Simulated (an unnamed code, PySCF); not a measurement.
C₂H₇FSi₃, SMILES [SiH2](F)C#C[SiH2][SiH3]. Atoms are numbered in the order given.

```xyz
13

F      2.9771     1.4275     1.0144
Si     2.8879    -0.0664     0.3820
C      1.1477    -0.4487    -0.0145
C     -0.0178    -0.7302    -0.2913
Si    -1.7840    -1.0613    -0.6741
Si    -3.0111     0.8566    -0.0969
H      3.3936    -1.0286     1.3938
H      3.7013    -0.0929    -0.8601
H     -1.9181    -1.3671    -2.1302
H     -2.2395    -2.2475     0.1114
H     -2.8399     1.1375     1.3597
H     -2.5171     2.0210    -0.8905
H     -4.4607     0.6387    -0.3904
```

Coordinates come from a r2SCAN-D4/def2-SVP optimisation. The structure was generated by enumeration, and PubChem lists no compound with its InChIKey, so it may never have been made.

Two levels are set side by side: PBE-D3(BJ)/def2-SVP (unnamed code) and r2SCAN-D4/def2-SVP (unnamed code). Each level has its own optimised geometry; the coordinates shown are those of the second. Frequencies come from the Hessian of PySCF at each geometry. Differences are taken from unrounded values.

| quantity | r2SCAN-D4 |
|---|---|
| mean bond length (Å) | 1.609 |
| bond F1–Si2 (Å) | 1.625 |
| bond Si2–C3 (Å) | 1.825 |
| bond C3–C4 (Å) | 1.231 |
| bond C4–Si5 (Å) | 1.837 |
| bond Si5–Si6 (Å) | 2.349 |
| bond Si2–H7 (Å) | 1.485 |
| bond Si2–H8 (Å) | 1.485 |
| bond Si5–H9 (Å) | 1.494 |
| bond Si5–H10 (Å) | 1.494 |
| bond Si6–H11 (Å) | 1.493 |
| bond Si6–H12 (Å) | 1.493 |
| bond Si6–H13 (Å) | 1.495 |
| highest harmonic wavenumber (cm⁻¹) | 2266 |
| mean harmonic wavenumber (cm⁻¹) | 958 |
| zero-point energy (kcal/mol) | 45.19 |

### Question
What does PBE-D3(BJ) give, and how far is it from r2SCAN-D4? (Estimate from the structure and the level; the computed values follow.)

### Answer

```
quantity                            PBE-D3(BJ)  PBE-D3(BJ) minus r2SCAN-D4
----------------------------------  ----------  --------------------------
mean bond length (Å)                     1.618                       0.010
bond F1–Si2 (Å)                          1.638                       0.014
bond Si2–C3 (Å)                          1.831                       0.006
bond C3–C4 (Å)                           1.238                       0.007
bond C4–Si5 (Å)                          1.842                       0.005
bond Si5–Si6 (Å)                         2.355                       0.007
bond Si2–H7 (Å)                          1.497                       0.012
bond Si2–H8 (Å)                          1.497                       0.012
bond Si5–H9 (Å)                          1.505                       0.011
bond Si5–H10 (Å)                         1.505                       0.011
bond Si6–H11 (Å)                         1.504                       0.010
bond Si6–H12 (Å)                         1.504                       0.010
bond Si6–H13 (Å)                         1.506                       0.011
highest harmonic wavenumber (cm⁻¹)        2204                         -62
mean harmonic wavenumber (cm⁻¹)            931                         -27
zero-point energy (kcal/mol)             43.92                       -1.27
```
